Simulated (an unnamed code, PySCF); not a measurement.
Gas-phase reaction R1 → P1 + P2, each structure at its B3LYP-D3(BJ)/def2-SVP stationary point, reached from a drawn start (curvature not checked).
P1: SiH4 (SMILES [SiH4]), charge 0, multiplicity 1.
P2, H6Si3 (SMILES [SiH3][Si][SiH3]) (charge 0, multiplicity 1):
```xyz
9

Si    -0.40876     1.51106    -0.74404
Si    -1.07338    -0.76651    -1.10302
Si     0.41313    -1.57242     0.59932
H      1.04746     1.74770    -0.49885
H     -1.15863     1.89362     0.50036
H     -0.85845     2.42254    -1.83915
H     -0.32768    -1.26534     1.86987
H      1.75589    -0.91830     0.67603
H      0.61032    -3.05225     0.53938
```
R1: H10Si4 (SMILES [SiH3][SiH]([SiH3])[SiH3]), charge 0, multiplicity 1.

P less R. No zero-point or thermal terms.

Frozen-core correlation throughout. CBS(a, b) extrapolates the correlation energy as X⁻³ and adds the Hartree–Fock energy of set b.

Programs: unnamed code; PySCF for M06-2X. Each number belongs to the level named beside it.

**Question.** Give the reaction energy at the level CCSD/cc-pV(D+d)Z.

**Answer.** 2.25 eV

**Question.** Estimate the reaction energy that M06-2X/def2-TZVPP returns for this input.

**Answer.** 2.39 eV

**Question.** What reaction energy does MP2/CBS(cc-pV(T+d)Z, cc-pV(Q+d)Z) + ΔCCSD(T)/cc-pV(T+d)Z give?

**Answer.** 2.47 eV
